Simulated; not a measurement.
Program: an electronic-structure code.

Input file:

```yaml
crystal:
  periodic: [false, false, false]
  atoms:
    - { symbol: Sn, position_ang: [-0.618, -0.4077, 0.5485] }
    - { symbol: Cl, position_ang: [1.1446, 0.2907, -1.5395] }
    - { symbol: H, position_ang: [-0.0751, -0.9598, -1.5568] }
    - { symbol: H, position_ang: [-1.1756, 1.2963, 0.8033] }
    - { symbol: H, position_ang: [0.7242, -0.2195, 1.7445] }
magnetization:
  spin_polarized: true
  initial_magnetization: 1
basis:
  gaussian: { orbitals: def2-SVP }
hamiltonian:
  xc: hf
md:
  timestep: 0.5
  n_steps: 25
  ensemble: nve
  temperature: 100.0
  initial_velocities: maxwell_boltzmann
  seed: 984210
```

Command:

```bash
$ dft run input.yaml --threads 1 --pin off --max-ram 2048MiB --backend cpu --events-out ev --progress --plain --runs-dir out
```

Does this input run?

The program refused the input.

```
Error: a molecule whose nuclei and cores have a total charge of 42 cannot have a net charge of 0 together with 1 unpaired electrons
```

The run behind this (5 atoms in its input) lasted 0.02 s of wall time on one thread of Arm Neoverse V2. The host was shared with other jobs. The program was a development build.
